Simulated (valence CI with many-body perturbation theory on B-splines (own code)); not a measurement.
Db33+: key properties

Method: relativistic CI+MBPT: four valence electrons over a frozen Dirac-Fock core [Xe] 4f14, a basis of 9 s, 9 p, 10 d, 8 f, 5 g, 3 h, 1 i functions for each j, with the one-electron correlation potential Σ1, the two-electron term Σ2, the three-electron term Σ3, Breit, model QED; selected CI, second order for the rest (own B-spline code, finite nucleus).

No measured spectrum was set against this ion. As an estimate, large intervals hold to a few tenths of a per cent, small ones and those within an open d or f shell to about a per cent. The list stops below the first excitations out of the core. Only levels of the ground parity were solved; by the run's estimate the other parity begins above the list, which can be wrong where configurations are misplaced.

Levels are named by their leading jj configuration (3d3/2^4 stands for four electrons in 3d with j = 3/2), which in mixed levels can hold well under half, so a name can repeat and another be missing.

Rates and lifetimes use the calculated energies. Strong lines usually hold to 10 to 20 %, long lifetimes can be off by a factor of two.

(1) What is the ground level?

(2) What is the ionisation energy?

(3) How well does LS coupling describe the low levels?

(4) Name the longest-lived excited levels whose lifetime is computed, and their main decay.

## Answers

(1) (5d3/2^4) J=0, composition 61 % 5d4 3P + 24 % 5d4 5D + 15 % 5d4 1S.

(2) 1089.9 eV; NIST lists 1089 ± 5 eV (theoretical).

(3) Among the lowest 20 levels the leading LS term, summed over configurations, holds 49 % on average. For single configurations the figures are 49 % in LS and 98 % in jj coupling. Terms mix most in the J = 4 level at 221180 cm⁻¹, where the leading one holds 28 %.

(4) (5d3/2^3 5d5/2) J=3 at 233840 cm⁻¹ lives 54.1 ms, mostly by M1 to (5d3/2^3 5d5/2) J=4. The lifetime of (5d3/2^3 5d5/2) J=4 is too uncertain to give, and may be longer.

Timing: the run behind this took 2.5 min of wall time on one thread of Arm Neoverse V1. The host was shared with other jobs, which can slow a run.
